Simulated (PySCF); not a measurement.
## Electron correlation in Np⁸²⁺ (neptunium, charge +82)

[Ne] 3s1, 2S determinant. All numbers are calculated (PySCF 2.14, scalar relativity by spin-free X2C-1e, in an uncontracted even-tempered set (16 s from 30 bohr⁻², ratio 2.5; 12 p from 39 bohr⁻², ratio 2.5; 4 d from 140 bohr⁻², ratio 2.7; 4 f from 210 bohr⁻², ratio 2.7)). Frozen: 1s2; 9 electrons correlated; the 15 highest virtual orbitals of each spin left out.

```csv
level,correlation energy (mhartree)
CCSD,-387.48
(T),-0.04
CCSD(T),-387.52
```

Diagnostics: T1 = 2.3e-05, D1 = 0.0001, largest double amplitude 0.001.

Q: Is a single reference adequate?

A: Yes, within this model without spin-orbit coupling: T1 lies below 0.03 and no double amplitude reaches 0.07.

At this charge the one-electron X2C treatment keeps the bare 1/r₁₂, with no two-electron picture change or Breit term. The effect here is smaller than on the frozen 1s shell; and a scalar Hamiltonian misses the large spin-orbit splitting of the p shells.
